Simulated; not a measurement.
Species: CH7BO, charge 0, singlet. CH7BO (SMILES B.CO).
B3LYP-D3(BJ)/def2-TZVP minimum from the program:
```
O
H 1 0.9652
C 1 1.4442 2 110.32
H 3 1.0854 1 105.81 2 176.61
H 3 1.0887 4 110.47 1 117.83
H 3 1.0897 4 109.82 5 123.35
B 1 1.6726 2 107.84 3 -126.78
H 7 1.2017 1 102.69 2 -171.91
H 7 1.2028 8 115.73 1 -110.03
H 7 1.2082 8 114.89 9 -137.95
```

Total energies in cc-pVDZ, 20 correlated electrons, 3 frozen orbitals. Radicals and triplets start from unrestricted determinants; spin-orbit coupling is neglected. Correlated methods leave the cores frozen. No relativity.

```
method    program  energy (Eh)  minus CCSDT(Q) (mEh)
--------  -------  -----------  --------------------
HF        unnamed   -141.45717                507.78
MP2       unnamed   -141.90666                 58.30
CCSD      unnamed   -141.95197                 12.99
CCSD(T)   unnamed   -141.96334                  1.62
CCSDT(Q)  unnamed   -141.96496                  0.00
```

Rough core times of the program's runs on a shared machine: CCSD(T) under 20 s, CCSDT(Q) 20 min.
